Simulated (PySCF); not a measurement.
## Relativistic effects on the NMR shieldings of AuCl3(NCMe) (SMILES CC#[N]->[Au]([Cl])([Cl])[Cl])

Geometry (Å), atoms numbered from 1 in this order:
```xyz
10

Au    0.0061    2.2559   -0.0240
Cl    2.3182    2.2308    0.0374
Cl   -0.0157    4.5077   -0.0260
Cl   -2.3051    2.1907   -0.0954
N     0.0213    0.2270   -0.0138
C     0.0225   -0.9217    0.0029
C     0.0204   -2.3655    0.0266
H    -0.0845   -2.7507   -0.9979
H    -0.8224   -2.7216    0.6364
H     0.9638   -2.7293    0.4582
```

Level of theory for the GIAO shieldings: PBE0/pcSseg-1 (x2c-TZVPall-2c with s functions decontracted on Au), isolated molecule, Gaussian nuclear model, structure from PBE0-D3(BJ)/def2-SVP (PySCF 2.14 with density-fitted X2C routines).

Equivalent atoms are averaged.

Isotropic shieldings, scalar-relativistic X2C:
```csv
atoms,σ (ppm)
Au1,4670
N5,55.0
C6,63.9
C7,182.7
H8/H9/H10,28.94
```

Question: What does spin–orbit coupling add to each value?

Answer: 
```json
{"atoms": "Au1", "place against the nearest atom past Zn": "itself", "spin change": "+4695", "σ, full (ppm)": "9365"}
{"atoms": "N5", "place against the nearest atom past Zn": "bonded", "spin change": "-17.7", "σ, full (ppm)": "37.4"}
{"atoms": "C6", "place against the nearest atom past Zn": "2 bonds away", "spin change": "-3.7", "σ, full (ppm)": "60.2"}
{"atoms": "C7", "place against the nearest atom past Zn": "3 bonds away", "spin change": "-0.1", "σ, full (ppm)": "182.6"}
{"atoms": "H8/H9/H10", "place against the nearest atom past Zn": "4 bonds away", "spin change": "+0.10", "σ, full (ppm)": "29.04"}
```

Spin change: spin–orbit X2C less spin-free X2C; at a heavy nucleus it also holds the spin-dependent field terms, which shield all compounds of the element alike (a few ppm at F already). Among H and C the largest spin change is at C6 (2 bonds away): deshielded by 3.7 ppm, so its chemical shift rises against a spin-free estimate.

Question: How much does spin–orbit coupling lower the total energy, and what happens to the HOMO–LUMO gap?

Answer: With screened-nuclear spin–orbit coupling the energy falls by 512.5 eV, nearly all of it in the cores of the heavy atoms; the gap stays at 4.02 eV.

Cost: of two timed runs behind this (inputs of 10 atoms), the shorter needed 3.2 min of wall time and the longer 14 min, on one thread of Arm Neoverse V2. The hosts were shared with other jobs, which can slow a run.
